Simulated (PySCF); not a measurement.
Al2Br4Cl2, singlet, geometry from GFN2-xTB (such geometries of metal compounds can be far from the true shape).

PySCF was given this input:
```python
from pyscf import gto, scf, dft

mol = gto.Mole()
mol.atom = '''
    Al    1.57595536    0.00517341    0.00804786
    Al   -1.57595536   -0.00517341   -0.00804786
    Cl   -0.00501825    1.56010127   -0.02019171
    Br    2.60933037   -0.00076430    2.00133907
    Br    2.62957257    0.01796212   -1.97458581
    Cl    0.00501825   -1.56010127    0.02019171
    Br   -2.62979808    0.05214538    1.97367844
    Br   -2.60910486   -0.06934319   -2.00043169
'''
mol.basis = '6-31g'
mol.verbose = 4
mol.build()

mf = dft.RKS(mol)
mf.xc = 'lda,vwn'
mf = mf.density_fit(auxbasis='def2-universal-jkfit')
mf.kernel()
mf.analyze()
```

### Question
Estimate the HOMO-LUMO gap that DF-SVWN5/6-31G run with PySCF returns for this input.

### Answer
4.93 eV

### Question
Estimate the dipole moment that DF-SVWN5/6-31G returns for this input.

### Answer
0.00 D

### Question
What is the computed number of basis functions (DF-SVWN5/6-31G)?

### Answer
160

### Question
Estimate the total energy that DF-SVWN5/6-31G returns for this input.

### Answer
-11681.369478 Ha

### Question
Give the nuclear repulsion energy at the level DF-SVWN5/6-31G.

### Answer
2387.4313 Eh

### Question
Roughly what does it cost on one core?

### Answer
very roughly 60 core-seconds.
